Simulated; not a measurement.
Results of a calculation; reference values are marked as such.
Q: Ionisation of neutral francium, [Rn] 7s1, to Fr+, [Rn], under several functionals. Dirac Kohn-Sham, spin-unpolarised, spherical densities, finite nucleus; a radial shooting solver on a logarithmic mesh with Libxc functionals. Known Delta-SCF values: BP86 4.107 eV; exchange-only LDA 3.495 eV; exchange-only B88 3.596 eV. What does SOGGA give, and what is its highest occupied eigenvalue?

A: 3.888 eV by Delta-SCF; the 7s1/2 eigenvalue is -2.073 eV. NIST: 4.073 eV (measured).

Beside tabulated values, note that spin-unpolarised runs miss the spin-polarisation part of the exchange energy of open shells.

Timing: 16 timed runs behind this needed 0.13 to 0.15 s of wall time each (median 0.14 s), on one thread (processor not recorded).
